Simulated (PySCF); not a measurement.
Molfile (atoms numbered from 1):
```
CH7GeN
     RDKit          3D

 10  9  0  0  0  0  0  0  0  0999 V2000
   -1.3132   -0.1791    0.3955 C   0  0  0  0  0  0  0  0  0  0  0  0
    0.3837    0.6660   -0.0453 Ge  0  0  0  0  0  4  0  0  0  0  0  0
    1.7123   -0.5796    0.2376 N   0  0  0  0  0  0  0  0  0  0  0  0
   -2.1395    0.5425    0.3185 H   0  0  0  0  0  0  0  0  0  0  0  0
   -1.2776   -0.5740    1.4207 H   0  0  0  0  0  0  0  0  0  0  0  0
   -1.5186   -1.0121   -0.2933 H   0  0  0  0  0  0  0  0  0  0  0  0
    0.6974    1.8409    0.9029 H   0  0  0  0  0  0  0  0  0  0  0  0
    0.3267    1.2148   -1.4975 H   0  0  0  0  0  0  0  0  0  0  0  0
    1.6554   -1.3918   -0.3722 H   0  0  0  0  0  0  0  0  0  0  0  0
    2.6534   -0.2013    0.1610 H   0  0  0  0  0  0  0  0  0  0  0  0
  1  2  1  0
  2  3  1  0
  1  4  1  0
  1  5  1  0
  1  6  1  0
  2  7  1  0
  2  8  1  0
  3  9  1  0
  3 10  1  0
M  END
```

Geometry: PBE0-D3(BJ)/def2-SVP; GIAO absolute shieldings from PySCF 2.14.0 with density-fitted response routines, gas phase, non-relativistic, averaged over equivalent atoms.

At PBE0/pcSseg-0 (57 basis functions, 3.6 s wall time on 1 thread of an Arm Neoverse V2, shared host):
```
   atoms  σ (ppm)
      C1    196.5
     Ge2   1610.4
      N3    275.7
   H7/H8    27.37
H4/H5/H6    32.54
  H9/H10    34.08
```

Predict the values at PBE0/def2-SVP on the same geometry.

Answers


```json
{"atoms": "C1", "σ at PBE0/def2-SVP": "196.3", "change": "-0.2"}
{"atoms": "Ge2", "σ at PBE0/def2-SVP": "1527.5", "change": "-82.9"}
{"atoms": "N3", "σ at PBE0/def2-SVP": "267.6", "change": "-8.1"}
{"atoms": "H7/H8", "σ at PBE0/def2-SVP": "26.55", "change": "-0.82"}
{"atoms": "H4/H5/H6", "σ at PBE0/def2-SVP": "31.07", "change": "-1.47"}
{"atoms": "H9/H10", "σ at PBE0/def2-SVP": "32.01", "change": "-2.07"}
```

The largest change is at Ge2 (germanium bonded to C, N, 2 H). Cost: 95 basis functions, 6 s wall time on 1 thread of an Arm Neoverse V2, shared host.

Relativistic effects, spin–orbit coupling among them, are left out; they matter for Ge and for the light atoms bonded to it.
